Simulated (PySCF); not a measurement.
Electron correlation in Ra⁻ (radium, charge -1)

[Rn] 6d1 7s2, 2D determinant. Calculation: PySCF 2.14, in aug-cc-pwCVTZ-X2C (12s11p9d5f, 125 functions); the spin-free X2C one-electron Hamiltonian (Gaussian nucleus). Frozen: [Rn]; 3 electrons correlated.

```tsv
level	correlation energy (mhartree)
CCSD	-26.52
(T)	-1.25
CCSD(T)	-27.77
```

Diagnostics: T1 = 0.14, D1 = 0.3448, largest double amplitude 0.099.

Spin-orbit coupling, absent here, splits the open shell strongly. The configuration of this anion was assumed by filling the next shell in order. It is not the known or likely ground configuration (Ca⁻, Sr⁻ and Ba⁻, for instance, bind a p electron), so these values are not the electron affinity of the element. T1 exceeds 0.03, a sign that the reference determinant is poor.

Cost of the coupled-cluster step: of the order of 40 core-seconds, for 3 correlated electrons.
